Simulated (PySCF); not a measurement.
Spin-rotation constants: `C#[C][Ga@-]([NH3+])([Cl])[C](=C)C#N`, C5H6ClGaN2

Cartesian coordinates in Å; atom numbers follow the order of the lines, from 1:
```xyz
15

C     3.159    0.939    0.667
C     2.133    0.571    0.149
Ga    0.453    0.117   -0.763
N     0.212   -2.028   -0.370
Cl    0.438    0.088   -2.853
C    -1.253    0.769    0.169
C    -1.450    1.950    0.757
C    -2.235   -0.226    0.080
N    -2.883   -1.173   -0.045
H     4.058    1.239    1.131
H    -0.790   -2.215   -0.471
H     0.495   -2.330    0.561
H     0.709   -2.597   -1.055
H    -0.653    2.678    0.819
H    -2.398    2.226    1.202
```

Theory: GIAO KT3/pcSseg-1 magnetisability, rotational g tensor and spin-rotation constants, non-relativistic, gas phase (PySCF 2.14.0). Geometry: GFN2-xTB.

The calculation is non-relativistic, which matters for the atoms heavier than Zn.

Q: Give the nuclear spin-rotation constants along the inertial axes (H = +C I·J) beside the isotropic shieldings.

A: Rotational constants 1.2233, 0.8437, 0.6959 GHz. A star marks the isotopologue with that one atom substituted, in its own axes.
```csv
atom,isotope,Caa (kHz),Cbb (kHz),Ccc (kHz),mean (kHz),σ (ppm)
Ga3,69Ga,2.003,1.231,1.249,1.494,1528.5
N4,14N,0.056,0.034,0.031,0.040,226.9
Cl5,35Cl,0.178,0.062,0.055,0.098,980.1
N9,14N,0.165,0.143,0.117,0.142,-31.3
H10,1H,-0.040,-0.058,-0.075,-0.058,30.0
H11,1H,-0.001,-0.079,-0.063,-0.048,27.5
H12,1H,-0.152,-0.050,-0.031,-0.078,29.8
H13,1H,-0.112,-0.032,-0.069,-0.071,29.9
H14,1H,0.035,-0.058,-0.050,-0.024,25.5
H15,1H,0.077,-0.061,-0.064,-0.016,24.9
C1,13C*,0.180,0.211,0.244,0.212,97.9
C2,13C*,0.162,0.198,0.253,0.204,103.1
C6,13C*,0.528,0.217,0.158,0.301,61.6
C7,13C*,0.594,0.232,0.154,0.326,46.2
C8,13C*,0.325,0.272,0.216,0.271,65.2
```
For the geometry as given, no vibrational averaging.

The PySCF run behind this (15 atoms in its input) took 2 min of wall time on one thread of Arm Neoverse N1, with a peak memory of 0.83 GiB. The host was shared with other jobs, which can slow a run.
